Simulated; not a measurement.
Isolated molecules relaxed with PBE0-D4/def2-TZVP; ΔE leaves out vibrations. CBS: MP2 limit from def2 TZ/QZ plus the TZ coupled-cluster correction, frozen cores. Functionals use def2-TZVPP. B3LYP here is the variant with VWN-RPA as its local correlation; programs differ in this. One conformer a species, not always the lowest.

Reaction (isomerisation): `O[SiH2]C[SiH2]Cl` → `C[SiH](Cl)[SiH2]O`

`O[SiH2]C[SiH2]Cl`:

Z-matrix (Å, degrees):
```
Si
C 1 1.869
O 1 1.650 2 111.7
H 1 1.482 2 109.5 3 116.2
H 1 1.490 2 109.5 3 -123.0
Si 2 1.858 1 113.5 3 -41.7
H 2 1.095 1 110.4 3 80.7
H 2 1.096 1 108.1 3 -162.5
H 3 0.958 1 118.5 2 -75.0
Cl 6 2.065 2 110.1 1 -169.9
H 6 1.481 2 111.2 1 71.9
H 6 1.482 2 111.3 1 -51.4
```

`C[SiH](Cl)[SiH2]O`:

Z-matrix (Å, degrees):
```
C
Si 1 1.863
H 1 1.094 2 109.8
H 1 1.092 2 110.7 3 119.8
H 1 1.092 2 110.8 3 -119.6
Cl 2 2.087 1 108.3 3 -177.8
Si 2 2.348 1 114.8 3 68.3
H 2 1.487 1 110.5 3 -61.6
O 7 1.652 2 108.1 1 74.3
H 7 1.491 2 109.2 1 -163.5
H 7 1.485 2 112.6 1 -42.8
H 9 0.960 7 115.8 2 44.3
```

```csv
level,ΔE (kJ/mol),difference from CCSD(T)/CBS
PBE-D4,1.2,-16.3
r2SCAN-D4,11.5,-6.0
PBE0-D4,7.0,-10.5
B3LYP-D4,11.0,-6.5
ωB97X-V,14.6,-2.9
ωB97M-V,20.6,3.1
B2PLYP,16.8,-0.7
PBE,1.7,-15.8
r2SCAN,11.7,-5.8
PBE0,7.6,-9.9
B3LYP,11.9,-5.6
HF/def2-TZVPP,24.4,6.9
MP2/def2-TZVPP,24.6,7.1
SCS-MP2/def2-TZVPP,24.3,6.8
CCSD/def2-TZVPP,20.2,2.7
CCSD(T)/def2-TZVPP,19.1,1.6
HF/def2-QZVPP,25.0,7.5
MP2/def2-QZVPP,23.8,6.3
SCS-MP2/def2-QZVPP,23.6,6.1
HF/CBS(def2),25.1,7.6
MP2/CBS(def2),23.0,5.5
CCSD/CBS(def2),18.6,1.1
CCSD(T)/CBS,17.5,0
```

Largest T1 diagnostic among the species: 0.011.

From PBE to PBE0 (25 % exact exchange), in def2-TZVPP and without D4, ΔE moves by +5.9 kJ/mol.

CCSD(T)/CBS has its own doubt, a few kJ/mol and more with outer-core shells, so smaller differences from it don't rank the levels.

Wall-clock times of runs on species here (12 atoms): PBE-D4/def2-TZVPP single point (2 runs), 3.4 to 3.5 s each; r2SCAN-D4/def2-TZVPP single point (2 runs), 7 to 7.5 s each; B3LYP-D4/def2-TZVPP single point (2 runs), 7.5 to 8.5 s each; wB97M-V/def2-TZVPP single point (2 runs), 17 s each; MP2/def2-QZVPP single point (2 runs), 30 to 31 s each; CCSD(T)/def2-TZVPP single point (2 runs), 4.1 to 4.7 min each. They ran on 4 threads of Arm Neoverse V1 or Arm Neoverse V2. The hosts were shared, so the times are rough. The program was a development build.
